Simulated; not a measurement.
The numbers below are computed, except where a source is named.
The thorium ion Th3+, 87 electrons, occupied as [Rn] 5f1.

Code: a radial shooting solver on a logarithmic mesh with Libxc functionals. Model: Dirac Kohn-Sham, OLYP, spin-unpolarised, spherical densities, finite nucleus; open shells are shared between the two j in proportion to 2j + 1; Fermi nuclear charge, rms radius 5.7848 fm.

Energy parts (eV):
part                       energy
total                  -721903.75
kinetic                 872896.01
electron-nucleus      -1850891.43
Hartree                 268822.93
exchange-correlation    -12731.26

Orbitals (lengths in bohr, moments of r in powers of bohr; r(90%) holds 90 % of the orbital's charge):
orbital      occ.  eigenvalue (eV)      <r^2>  r(90%)      <r>   <1/r>  small-component weight
1s1/2           2        -109673.4  0.0002788  0.0261  0.01411   117.8                1.21e-01
2s1/2           2        -20341.10   0.004121  0.0924  0.05848   29.65                2.84e-02
2p1/2           2        -19619.84   0.002849  0.0801  0.04746   29.63                2.85e-02
2p3/2           4        -16188.13   0.004016  0.0933  0.05741   22.22                2.43e-02
3s1/2           2        -5112.374    0.02664   0.224   0.1521   10.82                9.71e-03
3p1/2           2        -4780.696    0.02396   0.216   0.1430   10.73                9.67e-03
3p3/2           4        -3994.487    0.03012   0.241   0.1610   8.776                8.44e-03
3d3/2           4        -3458.675    0.02266   0.216   0.1389   8.682                8.34e-03
3d5/2           6        -3297.095    0.02430   0.223   0.1443   8.278                8.02e-03
4s1/2           2        -1298.766     0.1242   0.475   0.3316   4.634                3.49e-03
4p1/2           2        -1149.623     0.1242   0.479   0.3302   4.527                3.40e-03
4p3/2           4        -946.7741     0.1524   0.529   0.3662   3.852                2.92e-03
4d3/2           4        -706.2089     0.1528   0.540   0.3640   3.671                2.71e-03
4d5/2           6        -668.6261     0.1619   0.555   0.3750   3.529                2.59e-03
4f5/2           6        -352.6887     0.1584   0.571   0.3671   3.252                2.25e-03
4f7/2           8        -343.0920     0.1630   0.579   0.3726   3.199                2.20e-03
5s1/2           2        -299.9618     0.5449   0.986   0.6981   2.037                1.09e-03
5p1/2           2        -243.0257     0.5960    1.04   0.7285   1.925                1.00e-03
5p3/2           4        -196.5147     0.7327    1.15   0.8079   1.678                8.41e-04
5d3/2           4        -112.9764     0.9515    1.33   0.9149   1.451                6.55e-04
5d5/2           6        -106.1502      1.012    1.38   0.9438   1.399                6.20e-04
6s1/2           2         -64.9525      2.654    2.18    1.543  0.8586                2.63e-04
6p1/2           2         -48.6488      3.299    2.45    1.717  0.7633                2.12e-04
6p3/2           4         -40.8192      4.146    2.75    1.924  0.6686                1.70e-04
5f5/2    0.428571         -23.0644      2.951    2.50    1.556  0.8525                2.49e-04
5f7/2    0.571429         -22.4172      3.097    2.57    1.593  0.8324                2.39e-04

The highest occupied level is 5f7/2 at -22.417 eV. For comparison, the ionisation energy in NIST's Atomic Spectra Database is 28.65 eV (measured). In exact Kohn-Sham theory the highest level is minus the ionisation energy, but local and semilocal functionals leave it too shallow, through self-interaction and a potential that decays too fast; potentials with the right tail come closer. Summed over all electrons, <r^2> = 52.05 bohr^2, which gives a Langevin (diamagnetic) susceptibility term of -41.2 x 10^-6 cm^3/mol. The electron density at the nucleus is 5.219e+06 e/bohr^3. The density falls to 0.001 e/bohr^3 at r = 3.68 bohr.

Beside tabulated values, note that spin-unpolarised runs miss the spin-polarisation part of the exchange energy of open shells.

The run behind this took 0.25 s of wall time on one thread (processor not recorded).
